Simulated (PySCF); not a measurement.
## How methods differ on the ionisation energy of Fm⁶⁵⁺

Fm⁶⁵⁺ [Ar] 3d10 4s2 4p5 [4p1/2^2 4p3/2^3, M_J = 3/2] → Fm⁶⁶⁺ [Ar] 3d10 4s2 4p4 [4p1/2^2 4p3/2^2, M_J = 2], as a difference of total energies. Calculation: PySCF 2.14, in an even-tempered Gaussian basis (15 s from 12 bohr⁻², ratio 2.8; 14 p from 16 bohr⁻², ratio 2.8; 8 d from 29 bohr⁻², ratio 2.8; 4 f from 69 bohr⁻², ratio 3); the two-component X2C-1e Hamiltonian. Correlated levels: [Ne] frozen; the 66 highest virtual spinors dropped. "Screened" scales the spin-orbit matrix elements by Boettger's factors to mimic the two-electron term; Breit and QED terms are absent.

```json
{"method": "GHF (spin-free)", "ionisation energy (eV)": "4780.7"}
{"method": "GMP2 (spin-free)", "ionisation energy (eV)": "4782.1"}
{"method": "GHF (screened spin-orbit)", "ionisation energy (eV)": "4657.2"}
{"method": "GMP2 (screened spin-orbit)", "ionisation energy (eV)": "4658.5"}
```

Breit and QED terms and the two-electron picture change are absent.

The spin-free rows relax to the high-spin LS determinant and lack the spin-orbit shift.

The labels give the starting determinants; with spin-orbit coupling the two ends relaxed to ⟨J²⟩ = 3.75, ⟨L²⟩ = 2.28, ⟨S²⟩ = 1.03 and ⟨J²⟩ = 6.00, ⟨L²⟩ = 3.53, ⟨S²⟩ = 1.59.

For comparison: 4670 ± 30 eV (theoretical estimate listed by NIST; NIST Atomic Spectra Database, ionization energies).
